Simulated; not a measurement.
Sc II, 20 electrons, occupied as [Ar] 3d1 4s1. Calculated with a radial shooting solver on a logarithmic mesh with Libxc functionals: scalar-relativistic Kohn-Sham, BLYP, spin-polarised, spherical densities, point nucleus; open shells are filled with parallel spins first.

Local quantities along the radius. ELF = 1/(1 + alpha^2) is the electron localisation function; alpha = (tau - tau_W)/tau_unif compares the Pauli kinetic energy density with that of the uniform gas (summed over spins). tau is taken from the large components.

```
   r/bohr * ELF (the largest magnitude, 1, reaches the edge; | marks zero)
 0.005466 |                                                      *
 0.006262 |                                                      *
 0.007175 |                                                      *
  0.00822 |                                                      *
 0.009417 |                                                      *
  0.01079 |                                                      *
  0.01236 |                                                      *
  0.01416 |                                                      *
  0.01622 |                                                      *
  0.01859 |                                                      *
  0.02147 |                                                      *
  0.02459 |                                                      *
  0.02818 |                                                      *
  0.03228 |                                                      *
  0.03699 |                                                      *
  0.04237 |                                                     *
  0.04855 |                                                    *
  0.05562 |                                                  *
  0.06372 |                                               *
  0.07301 |                                       *
  0.08364 |                             *
   0.0966 |                   *
   0.1107 |              *
   0.1268 |              *
   0.1453 |                  *
   0.1664 |                          *
   0.1907 |                                   *
   0.2184 |                                         *
   0.2503 |                                             *
   0.2867 |                                              *
   0.3285 |                                             *
   0.3794 |                                      *
   0.4346 |                        *
    0.498 |          *
   0.5705 |     *
   0.6536 |          *
   0.7488 |                         *
   0.8579 |                                        *
   0.9829 |                                             *
    1.126 |                                              *
     1.29 |                                           *
    1.478 |                                     *
    1.707 |                          *
    1.956 |              *
    2.241 |         *
    2.567 |           *
    2.941 |                    *
     3.37 |                               *
     3.86 |                                       *
    4.423 |                                          *
    5.067 |                                        *
    5.805 |                                   *
    6.705 |                      *
    7.681 |         *
      8.8 | *
    10.08 *
```

On this mesh the ELF has minima near r = 0.13, 0.57, 2.2 bohr, which separate the shells, and maxima near 0.29 (0.85), 1.1 (0.85), 4.4 (0.77).

Self-consistent cycle (total energy in hartree, residual of the potential): 1: -763.817767, 2e+00; 2: -763.996786, 1e+00; 3: -764.074091, 2e-01; 4: -764.076354, 5e-02; 5: -764.076633, 1e-02; 6: -764.076652, 1e-03; 7: -764.076653, 4e-04; 8: -764.076653, 8e-05; 9: -764.076653, 1e-05; 10: -764.076653, 5e-06; 11: -764.076653, 3e-06; 12: -764.076653, 1e-08; 13: -764.076653, 2e-09.

Timing: the run behind this took 0.23 s of wall time on one thread (processor not recorded).
